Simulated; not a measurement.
Reactions of CH6SSi2 (`[SiH3][SiH]1CS1`).

Computed with an electronic-structure code on PBE0-D4/def2-TZVP structures; ΔE is electronic, products minus reactants. CCSD(T)/CBS adds triple-zeta CCSD(T) − MP2 to the extrapolated MP2 energy (def2 sets, frozen cores). This one scheme is used for every species. DFT in def2-TZVPP. For As, Ga, Se outer-core shells are correlated without core-valence functions, which leaves a few kJ/mol of doubt a bond. Scalar relativity is left out up to krypton. Each species was taken in one conformer, which may not be the lowest.

| reaction | HF/CBS(def2) (eV) | ωB97M-V (eV) | CCSD/CBS(def2) (eV) | CCSD(T)/CBS(def2) (eV) |
| --- | --- | --- | --- | --- |
| `[SiH3][SiH]1CS1` + `O[SiH2]CCl` → `O[SiH2]C([SiH3])Cl` + `C1[SiH2]S1` | 0.08 | 0.04 | 0.08 | 0.09 |
| `[SiH3][SiH]1CS1` + `O[AsH2]` → `O[AsH][SiH3]` + `C1[SiH2]S1` | -0.19 | -0.17 | -0.16 | -0.15 |
| `[SiH3][SiH]1CS1` + CH₄ → `C[SiH]1CS1` + SiH₄ | -0.05 | 0.00 | 0.05 | 0.07 |
| `[SiH3][SiH]1CS1` + `O[SiH2][AlH][Cl]` → `O[SiH]([SiH3])[AlH][Cl]` + `C1[SiH2]S1` | 0.06 | 0.05 | 0.06 | 0.06 |
| `[SiH3][SiH]1CS1` + `CBN` → `CBN[SiH3]` + `C1[SiH2]S1` | -0.48 | -0.33 | -0.33 | -0.30 |
| `[SiH3][SiH]1CS1` + `O[SiH]` → `[SiH]O[SiH3]` + `C1[SiH2]S1` | -1.23 | -0.92 | -0.93 | -0.88 |
| `[SiH3][SiH]1CS1` + H₂Se → `[SeH][SiH]1CS1` + SiH₄ | -0.70 | -0.65 | -0.64 | -0.64 |
| `[SiH3][SiH]1CS1` + `[OH][GaH][F]` → `[F][GaH][O][SiH3]` + `C1[SiH2]S1` | -1.35 | -1.02 | -1.03 | -0.98 |

Largest T1 diagnostic: 0.016, for `O[SiH]`.

Wall times of runs on species here (3 to 12 atoms): PBE0-D4/def2-TZVPP single point (19 runs), 0.25 to 8 s each on 2 to 4 threads; PBE0-D4/def2-TZVP vibrational analysis (17 runs), 1.7 s to 5.3 min each on 2 to 4 threads, plus one NVIDIA H100 GPU for one of the runs. They ran on various AMD EPYC, Arm Neoverse and Intel Xeon processors (where recorded). Some hosts and some GPUs were shared, so the times are rough. The program was a development build.
